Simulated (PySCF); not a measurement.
Compound: C6H13OP.
Cartesian coordinates in Å at the PBE0-D3(BJ)/def2-SVP level; atoms count from 1:
```
atom  x, y, z in Å
C1    -3.2857   -0.1484   -0.1639
C2    -2.1406   -0.8122    0.0060
C3    -0.8435   -0.4591   -0.6419
P4     0.4164   -0.0317    0.6273
C5    -0.1439    1.5475    1.3226
O6     0.6073   -1.1233    1.6385
C7     1.9329    0.3665   -0.3109
C8     2.6010   -0.8830   -0.8669
H9    -4.2011   -0.4428    0.3553
H10   -3.3528    0.7119   -0.8380
H11   -2.1004   -1.6639    0.6948
H12   -0.9504    0.3658   -1.3652
H13   -0.4292   -1.3333   -1.1736
H14   -0.2516    2.3235    0.5504
H15   -1.1135    1.3860    1.8152
H16    0.5841    1.8749    2.0786
H17    2.5987    0.8709    0.4098
H18    1.6957    1.1026   -1.0977
H19    2.7103   -1.6353   -0.0722
H20    3.5979   -0.6545   -1.2721
H21    2.0109   -1.3354   -1.6788
```

The calculation used PySCF, PBE0-D3(BJ)/def2-SVP geometry optimisation, gas phase.

Masses are those of the commonest isotopes; rigid-rotor values at the optimised geometry. The values belong to one conformer with, in the numbering `[CH2:1]=[CH:2][CH2:3][P@@:4]([CH3:5])(=[O:6])[CH2:7][CH3:8]`, C1–C2–C3–P4 118°, C2–C3–P4–C5 -69°, C3–P4–C7–C8 -74°.

(1) What are A, B and C (MHz)?

(2) Classify the top.

(3) Is it planar, by Δ = Ic − Ia − Ib?

(4) Which lines would a microwave search look for?

(5) Estimate the classical rotational partition function at 50 K, 100 K and 200 K.

Results:

(1) Ia = 189.98, Ib = 474.66, Ic = 518.25 u·Å²; 505379 MHz·u·Å²/I gives A = 2660, B = 1065, C = 975.2 MHz.

(2) An asymmetric top: κ = (2 × 1065 − 2660 − 975.2)/(2660 − 975.2) = -0.89.

(3) Not planar: Δ = Ic − Ia − Ib = -146.39 u·Å². For a rigid frame Δ = −2 Σ m c², so Σ m c² = 73.19 u·Å² lies off the ab plane: 14.87 from hydrogen and 58.32 from heavier atoms. The atom farthest from that plane is 1.84 Å away.

(4) The dipole components are |μa| = 0.07 D, |μb| = 0.28 D, |μc| = 3.83 D. Intensities carry the squares of the components, which stand as 0.00 : 0.01 : 1.00 (a : b : c). Some lines, for components of 0.1 D or more:

```
type  branch         J(Ka,Kc)   MHz  lower level (cm⁻¹)
   b       Q  2(1,1) ← 2(0,2)  1778               0.204
   c       R  1(1,0) ← 0(0,0)  3725               0.000
   c       Q  2(2,1) ← 2(1,1)  4786               0.263
   b       Q  2(2,0) ← 2(1,1)  4790               0.263
   b       Q  2(2,1) ← 2(1,2)  5055               0.254
   b       R  2(1,2) ← 1(0,1)  5586               0.068
   c       R  2(1,1) ← 1(0,1)  5854               0.068
   b       R  2(2,1) ← 1(1,0)  8956               0.124
   c       R  2(2,0) ← 1(1,0)  8959               0.124
   b       R  2(2,0) ← 1(1,1)  9049               0.121
```

(5) Point group C1, symmetry number σ = 1; q = (√π/σ)·√((kT/h)³/(ABC)), k/h = 20836.6 MHz/K: 35900 at 50 K, 101000 at 100 K, 287000 at 200 K.

Whether it is a minimum is left open (no frequencies). Constants of a rigid frame at the computed geometry: no zero-point averaging, no centrifugal distortion. A rigid rotor knows nothing of internal rotation, which can split or shift real lines.

The run took 97 s on one thread, Arm Neoverse V2 (aarch64), no GPU, shared host with 96 logical CPUs at a one-minute load of 42, and the process peaked at 0.89 GiB of memory. These figures are those of the optimisation.
